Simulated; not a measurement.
Neutral astatine, configuration [Hg] 6p5.

Calculated with a radial shooting solver on a logarithmic mesh with Libxc functionals: Dirac Kohn-Sham, PBE, spin-unpolarised, spherical densities, finite nucleus; open shells are shared between the two j in proportion to 2j + 1; Fermi nuclear charge, rms radius 5.5391 fm.

Energy parts (eV):
total: -623672.22
kinetic: 735268.76
electron-nucleus: -1585971.40
Hartree: 238338.92
exchange-correlation: -11308.50

Orbitals (lengths in bohr, moments of r in powers of bohr; r(90%) holds 90 % of the orbital's charge):
\begin{tabular}{lrrrrrr}
orbital & occ. & eigenvalue (eV) & <r> & <r^2> & r(90%) & small-component weight \\ \hline
1s1/2 & 2 & -95671.11 & 0.01529 & 0.0003254 & 0.0281 & 1.06e-01 \\
2s1/2 & 2 & -17328.99 & 0.06359 & 0.004856 & 0.100 & 2.46e-02 \\
2p1/2 & 2 & -16673.67 & 0.05196 & 0.003395 & 0.0872 & 2.48e-02 \\
2p3/2 & 4 & -14073.98 & 0.06126 & 0.004571 & 0.0995 & 2.15e-02 \\
3s1/2 & 2 & -4227.331 & 0.1653 & 0.03142 & 0.244 & 8.34e-03 \\
3p1/2 & 2 & -3928.422 & 0.1559 & 0.02844 & 0.235 & 8.30e-03 \\
3p3/2 & 4 & -3342.388 & 0.1728 & 0.03470 & 0.259 & 7.36e-03 \\
3d3/2 & 4 & -2852.493 & 0.1498 & 0.02633 & 0.233 & 7.25e-03 \\
3d5/2 & 6 & -2729.244 & 0.1548 & 0.02801 & 0.239 & 7.00e-03 \\
4s1/2 & 2 & -995.3447 & 0.3632 & 0.1490 & 0.521 & 2.92e-03 \\
4p1/2 & 2 & -863.7898 & 0.3633 & 0.1503 & 0.527 & 2.82e-03 \\
4p3/2 & 4 & -717.4480 & 0.3983 & 0.1803 & 0.576 & 2.46e-03 \\
4d3/2 & 4 & -503.4171 & 0.4000 & 0.1847 & 0.595 & 2.26e-03 \\
4d5/2 & 6 & -476.1233 & 0.4110 & 0.1948 & 0.610 & 2.17e-03 \\
4f5/2 & 6 & -197.2499 & 0.4149 & 0.2044 & 0.653 & 1.81e-03 \\
4f7/2 & 8 & -190.7561 & 0.4208 & 0.2102 & 0.662 & 1.78e-03 \\
5s1/2 & 2 & -185.5367 & 0.7897 & 0.6980 & 1.12 & 8.35e-04 \\
5p1/2 & 2 & -138.4966 & 0.8349 & 0.7845 & 1.20 & 7.46e-04 \\
5p3/2 & 4 & -108.7041 & 0.9206 & 0.9538 & 1.32 & 6.29e-04 \\
5d3/2 & 4 & -41.7104 & 1.103 & 1.396 & 1.64 & 4.41e-04 \\
5d5/2 & 6 & -37.7981 & 1.140 & 1.494 & 1.70 & 4.15e-04 \\
6s1/2 & 2 & -19.2114 & 1.959 & 4.328 & 2.84 & 1.50e-04 \\
6p1/2 & 1.66667 & -8.8538 & 2.375 & 6.468 & 3.54 & 9.93e-05 \\
6p3/2 & 3.33333 & -5.8925 & 2.758 & 8.772 & 4.15 & 7.24e-05 \\
\end{tabular}

The highest occupied level is 6p3/2 at -5.893 eV. The electron density at the nucleus is 3.503e+06 e/bohr^3. For comparison, the ionisation energy in NIST's Atomic Spectra Database is 9.318 eV (measured). In exact Kohn-Sham theory the highest level is minus the ionisation energy, but local and semilocal functionals leave it too shallow, through self-interaction and a potential that decays too fast; potentials with the right tail come closer. The density falls to 0.001 e/bohr^3 at r = 4.67 bohr. Summed over all electrons, <r^2> = 76.71 bohr^2, which gives a Langevin (diamagnetic) susceptibility term of -60.8 x 10^-6 cm^3/mol.

Run on one thread of a shared host, so times are rough (Arm Neoverse N1): 0.22 s of CPU time, 0.22 s wall, 14 iterations on 2440 mesh points.

Beside tabulated values, note that spin-unpolarised runs miss the spin-polarisation part of the exchange energy of open shells.
